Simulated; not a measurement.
Harmonic frequencies (cm⁻¹) at PBE0-D4/def2-TZVP from the program: 149, 292, 416, 416, 472, 529, 628, 661, 672, 688, 762, 769, 861, 935, 939, 951, 1022, 1089, 1202, 1243, 1440, 1448, 2200, 2203, 2213, 2217, 3057, 3058, 3108, 3118.

Question: Which molecule is it?
A. `C=C[SiH2][SiH3]`
B. `C=[C]1[GaH][NH][Ga]1[GaH2]`
C. `C1C[SiH2][SiH2]1`
D. `C1[SiH2]C[SiH2]1`

Answer: C.

Wall-clock times of runs on species here: PBE0-D4/def2-TZVP vibrational analysis (4 runs), 1.8 to 4.3 min each. They ran on 2 to 4 threads of AMD EPYC 7R13 (where recorded), plus one NVIDIA H100 GPU for one of the runs. Some shared hosts and GPUs; development build.
